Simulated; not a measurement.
`B[SiH](C)[SiH3]` → `B[SiH2][SiH3]` + `[CH2]` (triplet) at 600 K and 1 bar (formal loss of a carbene).

Calculated with an electronic-structure code (gas phase, PBE0-D4/def2-TZVP geometries, no zero-point term in ΔE). CCSD(T)/CBS adds triple-zeta CCSD(T) − MP2 to the extrapolated MP2 energy (def2 sets, frozen cores). This one scheme is used for every species. Triplets are unrestricted, without spin–orbit coupling.

```csv
species,CCSD(T)/CBS energy (Eh),H − E (kJ/mol),S (J/(mol·K))
`B[SiH](C)[SiH3]`,-646.38404,312.6,486.5
`B[SiH2][SiH3]`,-607.10947,221.6,424.2
`[CH2]` (triplet),-39.09499,66.5,220.8
```

H − E and S are ideal-gas, rigid-rotor, harmonic terms from PBE0-D4/def2-TZVP, for one conformer and one mirror image of each species, with the whole ground term of open shells counted as degenerate. 1 Eh = 2625.50 kJ/mol, R = 8.31446 J/(mol·K).

Question: By hand: ΔE, ΔH, ΔS and ΔG.

Answer: ΔE = (-607.10947) + (-39.09499) − (-646.38404) = 0.17958 Eh = 471.5 kJ/mol. Δ(H − E) = 221.6 + 66.5 − 312.6 = -24.5, so ΔH = 447.0 kJ/mol. ΔS = 424.2 + 220.8 − 486.5 = 158.5 J/(mol·K). ΔG = 447.0 − 600 × (158.5)/1000 = 351.9 kJ/mol.

Question: By hand: the equilibrium constant, and the temperature at which ΔG would vanish if ΔH and ΔS stayed fixed.

Answer: log₁₀ K = −ΔG/(RT ln 10) = -30.6. ΔG = 0 at ΔH/ΔS = 2820 K, far beyond where these terms or the molecules hold.

The number of gas molecules changes by +1, which sets the sign of ΔS. A doubt of 5 kJ/mol in ΔE shifts log₁₀ K by 0.4 here. Other conformers and mirror images would add mixing entropy, several J/(mol·K) or more a flexible species. A triplet takes part, so the spin changes. These are equilibria of isolated gas molecules and say nothing of rates. Largest T1 diagnostic: 0.014 (customary marks: 0.02 for closed shells, 0.045 for open ones).

Wall times of runs on species here (3 to 13 atoms): PBE0-D4/def2-TZVP relaxation (3 runs), 2.4 to 26 s each; PBE0-D4/def2-TZVP vibrational analysis (3 runs), 1.9 s to 2.6 min each. They ran on 2 to 4 threads of AMD EPYC 7R13 or Arm Neoverse V1. The hosts were shared, and the program was a development build.
